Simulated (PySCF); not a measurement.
**Finite-field polarisability of Mg (magnesium, neutral)**

[Ne] 3s2, closed-shell 1S. Calculation: PySCF 2.14, in dyall-acv3z; the spin-free X2C one-electron Hamiltonian (Gaussian nucleus). Frozen: 1s2. Energy changes in a uniform field (μhartree):

```tsv
axis	F (au)	HF	MP2	CCSD	CCSD(T)
x	0.0016	-103.907	-91.217	-91.791	-90.970
x	0.0032	-415.933	-365.129	-367.404	-364.116
```

Derive α along x at CCSD(T) from the two fields.

With ΔE = −αF²/2 − γF⁴/24, α = −(16 ΔE(F) − ΔE(2F))/(6F²) = 71.05 bohr³.

And the mean polarisability at each level?

HF 81.16, MP2 71.25, CCSD 71.70, CCSD(T) 71.05 bohr³. Reference: 71.2 ± 0.4 bohr³ (recommended; Schwerdtfeger and Nagle, table of static dipole polarizabilities (2023 update)).

The PySCF run behind this took 99 s of wall time on one thread of Arm Neoverse N1. The host was shared with other jobs. Work shared with other runs, such as the integrals, isn't counted.
